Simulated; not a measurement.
`NC[SiH](O)Br` + `O[SiH3]` → `O[SiH](Br)O[SiH3]` + CH₃NH₂  (ligand exchange at the Si–C bond)

Isolated molecules relaxed with PBE0-D4/def2-TZVP; ΔE leaves out vibrations. CCSD(T)/CBS is the MP2 limit (def2-TZVPP, def2-QZVPP) plus CCSD(T) − MP2 in def2-TZVPP, frozen cores. Functionals use def2-TZVPP. B3LYP here is the variant with VWN-RPA as its local correlation; programs differ in this. For Br outer-core shells are correlated without core-valence functions, which leaves a few kJ/mol of doubt a bond. Scalar relativity is left out up to krypton. Each species was taken in one conformer, which may not be the lowest.

CCSD(T)/CBS gives -32.5 kcal/mol.

(1) Another level gave -29.9 kcal/mol. Which?
A. PBE-D4/def2-TZVPP
B. PBE0/def2-TZVPP
C. r2SCAN-D4/def2-TZVPP
D. B3LYP-D4/def2-TZVPP

Largest T1 diagnostic among the species: 0.011.

## Answers

(1) B. PBE0 -29.9, B3LYP-D4 -32.5, PBE-D4 -28.0, r2SCAN-D4 -31.5 kcal/mol.

In def2-TZVPP, CCSD(T) changes the Hartree–Fock value by +5.6 kcal/mol (the triples alone add +0.8 kcal/mol) and MP2 changes it by +5.4 kcal/mol. From PBE to PBE0 (25 % exact exchange), in def2-TZVPP and without D4, ΔE moves by −1.9 kcal/mol.

CCSD(T)/CBS has its own doubt, a few kJ/mol and more with outer-core shells, so smaller differences from it don't rank the levels.

Wall times of runs on species here (6 to 11 atoms): PBE-D4/def2-TZVPP single point (4 runs), 1.1 to 4.7 s each; PBE0-D4/def2-TZVP vibrational analysis (3 runs), 22 s to 3 min each. They ran on 2 to 4 threads of AMD EPYC 7B13 or AMD EPYC 7R13 (where recorded). Some hosts were shared, so the times are rough. The program was a development build.
